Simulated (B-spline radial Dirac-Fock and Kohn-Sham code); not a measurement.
# Kohn-Sham estimates against Dirac-Fock for the levels of Lr⁺

System: the Lr⁺ ion, [Rn] 5f13 6d1 7s2 (an excited configuration).

The density-functional columns are spherical, spin-unpolarised Dirac-Kohn-Sham results without Breit or QED terms: −ε is minus the orbital energy of the initial state and ΔSCF the difference of two total energies. The reference in the last column comes from Dirac-Fock energy differences between relaxed states, corrected for Breit and QED terms. All numbers are from a radial atomic solver, in eV; a selection of levels is shown. For the 1s level of heavy atoms much of the gap between ΔSCF and the reference is the Breit and QED part, -1104.4 eV here; for other levels the error of the functional can be larger.

| level | PBE −ε | PBE ΔSCF | Dirac-Fock |
| --- | --- | --- | --- |
| K | 153265.3 | 154208.1 | 152977.5 |
| L1 | 29952.6 | 30134.9 | 30113.0 |
| L2 | 29055.0 | 29300.5 | 29123.5 |
| L3 | 22225.0 | 22397.9 | 22378.7 |
| M1 | 7832.5 | 7886.0 | 7956.0 |
| M2 | 7408.0 | 7467.2 | 7502.8 |
| M3 | 5788.6 | 5836.1 | 5891.6 |
| M4 | 5122.1 | 5180.6 | 5199.6 |
| M5 | 4818.6 | 4873.5 | 4900.7 |
| N1 | 2130.9 | 2153.3 | 2206.4 |
| N2 | 1930.3 | 1953.0 | 1994.0 |
| N3 | 1484.9 | 1504.4 | 1547.3 |
| N4 | 1169.3 | 1189.4 | 1216.3 |
| N5 | 1091.7 | 1111.0 | 1138.4 |
| O1 | 509.1 | 520.1 | 540.9 |
| O2 | 424.3 | 435.1 | 450.1 |
| O3 | 305.9 | 315.7 | 333.6 |
| O4 | 181.9 | 191.2 | 199.7 |
| O5 | 164.5 | 173.6 | 182.3 |
| O6,7 | 24.73 | 32.43 | 30.06 |
| P1 | 82.55 | 89.51 | 93.39 |
| P2 | 56.22 | 62.80 | 62.70 |
| P3 | 36.85 | 42.70 | 42.36 |
| P4,5 | 9.51 | 13.78 | 12.91 |
| Q1 | 12.29 | 15.70 | 13.85 |

Values without a named source are computed, but for edge energies of neutral atoms, which are taken from tables.
